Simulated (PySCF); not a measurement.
# Ionisation energy of Md⁷⁰⁺ by level of theory

Md⁷⁰⁺ [Ar] 3d10 4s2 4p1 (2P) → Md⁷¹⁺ [Ar] 3d10 4s2 (1S), as a difference of total energies. Calculation: PySCF 2.14, in an even-tempered Gaussian basis (17 s from 12 bohr⁻², ratio 2.5; 14 p from 16 bohr⁻², ratio 2.5; 7 d from 28 bohr⁻², ratio 2.5; 4 f from 73 bohr⁻², ratio 2.7; 4 g from 110 bohr⁻², ratio 2.7); scalar relativity by spin-free X2C-1e. Correlated levels: outer shells: [Ne] frozen; virtual orbitals above 40 to 60 times the deepest correlated orbital energy dropped. The calculations carry no spin-orbit coupling.

| method | ionisation energy (eV) |
| --- | --- |
| UHF | 5297.0 |
| LDA | 5300.6 |
| PBE | 5300.1 |
| PBE0 | 5299.6 |
| r2SCAN | 5299.3 |
| B3LYP | 5300.7 |
| B97-3 | 5299.3 |
| MP2 (outer shells) | 5298.2 |
| SCS-MP2 (outer shells) | 5298.0 |

A first-order spin-orbit estimate (lowest level to lowest level, LS coupling) adds 299.7 eV.

Breit and QED terms and the two-electron picture change are absent.

First order in ζ underestimates the shift of j = l − 1/2 levels at high Z.

For comparison: 5680 ± 60 eV (theoretical estimate listed by NIST; NIST Atomic Spectra Database, ionization energies).
